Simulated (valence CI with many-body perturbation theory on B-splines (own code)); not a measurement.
## E1 transitions of Md⁹⁶⁺

Level of theory: relativistic CI+MBPT: three valence electrons over a frozen Dirac-Fock core [He], a basis of 11 s, 11 p, 10 d, 8 f, 5 g, 2 h functions for each j, with the one-electron correlation potential Σ1, the two-electron term Σ2, the three-electron term Σ3, Breit, model QED; selected CI, second order for the rest, scaled by the run's own slope (own B-spline code, finite nucleus).

The last digits are not significant, and no measured levels were compared; by estimate large intervals hold to a few tenths of a per cent, small ones and those within an open d or f shell to about a per cent.

Lines 201 to 250 of 564 in falling wavelength, among levels below 36130 eV, chosen from the strongest by gf and those to the six lowest levels. Wavelengths and rates use the calculated energies. Electric multipoles are in the length gauge with retardation, E1 and E2 with the static RPA response of the core. Weak lines are less certain than strong ones. Lines between different terms over intervals too small for the method are left out, as are lines whose strength nearly cancels. The highest levels of a list are the least certain.

Levels are named by their leading jj configuration (3d3/2^4 stands for four electrons in 3d with j = 3/2), which in mixed levels can hold well under half, so a name can repeat and another be missing. Letters in brackets count levels of one name in rising energy.

```csv
λ vac (Å),Upper,Lower,A (s⁻¹),S (a.u.) with core polarisation,S without
3.960,(2s 2p1/2 5f5/2) J=3/2,(2s 2p3/2 3d3/2) J=3/2 [a],2.25e+13,2.76e-03,2.76e-03
3.959,(2s 2p1/2 5f5/2) J=3/2,(2s 2p1/2 4d3/2) J=1/2,1.54e+14,1.88e-02,1.88e-02
3.958,(2p1/2^2 5f5/2) J=5/2,(2p1/2^2 4d3/2) J=3/2,1.30e+14,2.39e-02,2.39e-02
3.953,(2s 2p1/2 5f5/2) J=5/2 [b],(2s 2p1/2 4d3/2) J=3/2 [b],1.02e+14,1.87e-02,1.87e-02
3.953,(2s 2p1/2 5f5/2) J=3/2,(2s 2p1/2 4d3/2) J=3/2 [b],2.96e+13,3.61e-03,3.61e-03
3.952,(2p1/2^2 5f5/2) J=5/2,(2p1/2 2p3/2 3d3/2) J=3/2 [b],8.50e+13,1.55e-02,1.55e-02
3.951,(2s 2p1/2 5f5/2) J=5/2 [a],(2s 2p1/2 4d3/2) J=3/2 [a],2.12e+14,3.88e-02,3.88e-02
3.950,(2s^2 5f5/2) J=5/2,(2s^2 4d3/2) J=3/2,2.16e+14,3.95e-02,3.95e-02
3.949,(2s 2p1/2 5f5/2) J=7/2,(2s 2p1/2 4d3/2) J=5/2,2.11e+14,5.14e-02,5.14e-02
3.948,(2s 2p1/2 5f5/2) J=5/2 [b],(2s 2p1/2 4d3/2) J=5/2,3.49e+13,6.35e-03,6.35e-03
3.931,(2p1/2^2 5d5/2) J=5/2,(2p1/2^2 4p3/2) J=3/2,1.22e+14,2.19e-02,2.19e-02
3.926,(2s 2p1/2 5d5/2) J=3/2,(2s 2p1/2 4p3/2) J=1/2,9.18e+13,1.10e-02,1.10e-02
3.926,(2s 2p1/2 5d5/2) J=7/2,(2s 2p1/2 4p3/2) J=5/2,1.22e+14,2.91e-02,2.91e-02
3.925,(2s 2p1/2 5d5/2) J=5/2 [a],(2s 2p1/2 4p3/2) J=3/2 [a],1.21e+14,2.17e-02,2.17e-02
3.925,(2s 2p1/2 5d5/2) J=5/2 [b],(2s 2p1/2 4p3/2) J=3/2 [b],1.04e+14,1.86e-02,1.86e-02
3.924,(2s 2p1/2 5d5/2) J=3/2,(2s 2p1/2 4p3/2) J=3/2 [b],2.87e+13,3.43e-03,3.43e-03
3.924,(2s 2p1/2 5d5/2) J=5/2 [b],(2s 2p1/2 4p3/2) J=5/2,1.87e+13,3.34e-03,3.34e-03
3.921,(2s^2 5d5/2) J=5/2,(2s^2 4p3/2) J=3/2,1.23e+14,2.19e-02,2.19e-02
3.558,(2s 2p1/2 5p1/2) J=3/2,(2s 2p1/2 4s) J=1/2 [b],3.83e+13,3.40e-03,3.40e-03
3.550,(2p1/2^2 5p1/2) J=1/2,(2p1/2^2 4s) J=1/2,8.66e+13,3.82e-03,3.82e-03
3.544,(2s 2p1/2 5p1/2) J=1/2 [a],(2s 2p1/2 4s) J=1/2 [a],8.55e+13,3.76e-03,3.76e-03
3.543,(2s 2p1/2 5p1/2) J=3/2,(2s 2p1/2 4s) J=3/2,4.92e+13,4.32e-03,4.32e-03
3.537,(2s^2 5p1/2) J=1/2,(2s^2 4s) J=1/2,8.82e+13,3.85e-03,3.85e-03
3.534,(2s 2p1/2 5p1/2) J=1/2 [b],(2s 2p1/2 4s) J=3/2,7.62e+13,3.32e-03,3.32e-03
3.220,(2s 2p1/2 5d3/2) J=3/2 [b],(2s 2p1/2 4p1/2) J=1/2 [b],3.61e+13,2.38e-03,2.38e-03
3.219,(2s 2p1/2 5d3/2) J=1/2,(2s 2p1/2 4p1/2) J=1/2 [b],5.45e+13,1.80e-03,1.80e-03
3.208,(2p1/2^2 5d3/2) J=3/2,(2p1/2^2 4p1/2) J=1/2,6.44e+13,4.20e-03,4.20e-03
3.207,(2s^2 5d3/2) J=3/2,(2s^2 4p1/2) J=1/2,6.46e+13,4.20e-03,4.20e-03
3.206,(2s 2p1/2 5d3/2) J=3/2 [a],(2s 2p1/2 4p1/2) J=1/2 [a],6.28e+13,4.09e-03,4.09e-03
3.204,(2s 2p1/2 5d3/2) J=5/2,(2s 2p1/2 4p1/2) J=3/2,6.45e+13,6.28e-03,6.28e-03
3.201,(2s 2p1/2 5d3/2) J=3/2 [b],(2s 2p1/2 4p1/2) J=3/2,2.81e+13,1.82e-03,1.82e-03
3.173,(2s 2p1/2 5p3/2) J=5/2,(2s 2p1/2 4s) J=3/2,2.20e+13,2.09e-03,2.09e-03
2.171,(2p1/2^2 4p1/2) J=1/2,(2p1/2^2 3d3/2) J=3/2,1.21e+14,1.22e-03,1.22e-03
2.169,(2s 2p1/2 4p1/2) J=1/2 [a],(2s 2p1/2 3d3/2) J=3/2 [a],1.18e+14,1.19e-03,1.19e-03
2.169,(2s^2 4p1/2) J=1/2,(2s^2 3d3/2) J=3/2,1.23e+14,1.24e-03,1.24e-03
2.168,(2s 2p1/2 4p1/2) J=3/2,(2s 2p1/2 3d3/2) J=5/2,9.07e+13,1.83e-03,1.83e-03
2.165,(2s 2p1/2 4s) J=3/2,(2s 2p1/2 3p3/2) J=3/2 [b],7.34e+13,1.47e-03,1.47e-03
2.162,(2s 2p1/2 4s) J=1/2 [a],(2s 2p1/2 3p3/2) J=3/2 [a],3.29e+14,3.28e-03,3.28e-03
2.161,(2s 2p1/2 4s) J=1/2 [b],(2s 2p1/2 3p3/2) J=1/2,1.45e+14,1.44e-03,1.44e-03
2.161,(2p1/2^2 4s) J=1/2,(2p1/2^2 3p3/2) J=3/2,2.81e+14,2.80e-03,2.80e-03
2.161,(2s 2p1/2 4s) J=3/2,(2s 2p1/2 3p3/2) J=5/2,2.49e+14,4.97e-03,4.97e-03
2.160,(2s 2p1/2 4s) J=1/2 [b],(2s 2p1/2 3p3/2) J=3/2 [b],1.89e+14,1.88e-03,1.88e-03
2.159,(2s^2 4s) J=1/2,(2s^2 3p3/2) J=3/2,3.39e+14,3.37e-03,3.37e-03
1.970,(2p1/2^2 4f5/2) J=5/2,(2p1/2^2 3d5/2) J=5/2,7.97e+13,1.81e-03,1.81e-03
1.970,(2s 2p1/2 4f5/2) J=5/2 [b],(2s 2p1/2 3d5/2) J=5/2 [b],5.28e+13,1.19e-03,1.19e-03
1.967,(2s 2p1/2 4f5/2) J=5/2 [a],(2s 2p1/2 3d5/2) J=5/2 [a],7.36e+13,1.66e-03,1.66e-03
1.966,(2s^2 4f5/2) J=5/2,(2s^2 3d5/2) J=5/2,7.51e+13,1.69e-03,1.69e-03
1.966,(2s 2p1/2 4f5/2) J=7/2,(2s 2p1/2 3d5/2) J=7/2,7.11e+13,2.13e-03,2.13e-03
1.955,(2s 2p1/2 4f7/2) J=7/2 [a],(2s 2p1/2 3d5/2) J=5/2 [b],5.80e+13,1.71e-03,1.71e-03
1.947,(2s 2p1/2 4f7/2) J=5/2,(2s 2p1/2 3d5/2) J=3/2,8.86e+14,1.94e-02,1.94e-02
```

Timing: the calculation behind this took 71 s on one thread of Arm Neoverse V2. The host was shared with other jobs.
